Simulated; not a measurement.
Input (CCSD(T)/def2-SVPD):

Input:
```yaml
crystal:
  periodic: [false, false, false]
  atoms:
    - {symbol: Al, position_ang: [-0.00000000, -0.00000000, -1.22411171]}
    - {symbol: Cl, position_ang: [0.00000000, 0.00000000, 0.93608542]}
basis:
  gaussian:
    orbitals: def2-SVPD
total_charge: -1
magnetization: {spin_polarized: true, initial_magnetization: 1}
correlation: {method: ccsd_t, electrons: outside_noble_gas}
```

Output:

```
WARN dft: RAYON_NUM_THREADS=1 ignored (pool sized by the plan → 1); use --threads N
Functional definition: HF
integrals: 0.03 GiB planned
457 factors; integrals over basis functions are off by at most 6.5e-4 eV
mean field: 0.12 GiB planned
mean field evaluation 1: about -19080.7241 eV, gradient 1.1e1 eV
mean field evaluation 2: about -19080.7808 eV, gradient 1.1e1 eV
mean field evaluation 4: about -19081.8493 eV, gradient 1.2e0 eV
mean field evaluation 8: about -19081.9128 eV, gradient 1.2e-1 eV
mean field evaluation 16: about -19080.7239 eV, gradient 1.1e1 eV
mean field evaluation 32: about -19081.9141 eV, gradient 1.2e-4 eV
mean field evaluation 64: about -19081.9026 eV, gradient 7.7e-1 eV
mean field evaluation 96: about -19080.6269 eV, gradient 5.7e-2 eV
mean field evaluation 128: about -19079.4137 eV, gradient 5.8e0 eV
mean field evaluation 160: about -19078.9022 eV, gradient 3.3e-3 eV
mean field evaluation 192: about -19081.6911 eV, gradient 5.0e0 eV
mean field evaluation 224: about -19080.6276 eV, gradient 3.4e-4 eV
mean field evaluation 256: about -19078.9021 eV, gradient 2.5e-2 eV
mean field evaluation 288: about -19077.9977 eV, gradient 7.0e-3 eV
mean field evaluation 320: about -19078.1336 eV, gradient 2.1e-1 eV
mean field -19081.91410312 eV, -701.2474091037 hartree, gradient 2.5e-6 eV, S^2 0.782440; 9 other end points of the search recorded, 0 dependent functions left out
determinant -19081.91410312 eV, -701.2474091037 hartree, with singles and doubles -19087.91750280 eV, -701.4680299728 hartree
determinant -19080.62764161 eV, -701.2001325151 hartree, with singles and doubles -19086.64935531 eV, -701.4214264119 hartree
determinant -19080.05532725 eV, -701.1791003503 hartree, with singles and doubles -19086.30483201 eV, -701.4087654145 hartree
determinant -19078.90220067 eV, -701.1367237301 hartree, with singles and doubles -19085.37353331 eV, -701.3745408184 hartree
determinant -19078.57228854 eV, -701.1245996829 hartree, with singles and doubles -19084.89398019 eV, -701.3569175661 hartree
10 core orbitals not correlated
reference -19081.91410312 eV, -701.2474091037 hartree; 6, 5 occupied and 35, 36 virtual orbitals, 457 factors
second order -5.31729961 eV of doubles, -0.00000000 eV of singles
coupled cluster: 0.10 GiB planned
cycle   1  -6.00361509 eV  change   -2.2e-4 eV  update   6.6e-4
cycle   2  -6.00366079 eV  change   -4.6e-5 eV  update   4.1e-4
cycle   3  -6.00367940 eV  change   -1.9e-5 eV  update   2.3e-4
cycle   4  -6.00366793 eV  change    1.1e-5 eV  update   6.9e-5
cycle   5  -6.00371084 eV  change   -4.3e-5 eV  update   2.5e-5
cycle   6  -6.00373981 eV  change   -2.9e-5 eV  update   8.2e-6
cycle   7  -6.00373927 eV  change    5.4e-7 eV  update   3.1e-6
perturbative correction -0.17784727 eV, -0.0065357665 hartree
Total energy: -19088.09568966 eV, -701.4745782190 hartree
```
